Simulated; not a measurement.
Values are calculated unless marked as measured or tabulated.
Species: Os19+. Configuration: [Ar] 3d10 4s2 4p4 4d10 4f11 5d2 (not the ground configuration). Code: a radial shooting solver on a logarithmic mesh with Libxc functionals. Model: scalar-relativistic Kohn-Sham, PBE, spin-polarised, spherical densities, point nucleus; open shells are filled with parallel spins first (spin-orbit coupling, left out, can overturn this in heavy ions).

Normalised radial functions P(r) = r R(r), r in bohr:

r	5d up
0.0008699	0.0000
0.001133	0.0000
0.001487	0.0000
0.001936	0.0001
0.002541	0.0001
0.003309	0.0003
0.004343	0.0006
0.005656	0.0013
0.007423	0.0026
0.009666	0.0053
0.01269	0.0107
0.01652	0.0209
0.02169	0.0404
0.02824	0.0740
0.03706	0.1317
0.04826	0.2164
0.06335	0.3310
0.08249	0.4446
0.1083	0.5035
0.141	0.4178
0.1851	0.1171
0.2429	-0.3371
0.3163	-0.6841
0.4151	-0.6194
0.5406	-0.0417
0.7096	0.7653
0.9239	1.2011
1.213	0.9907
1.579	0.4695
2.073	0.1124
2.699	0.0126

5d up: eigenvalue -361.75 eV, 2 radial nodes at r = 0.199, 0.548 bohr, <r> = 0.993 bohr, 90 % of the charge inside 1.40 bohr.

The calculation behind this took 0.26 s of wall time on one thread (processor not recorded).
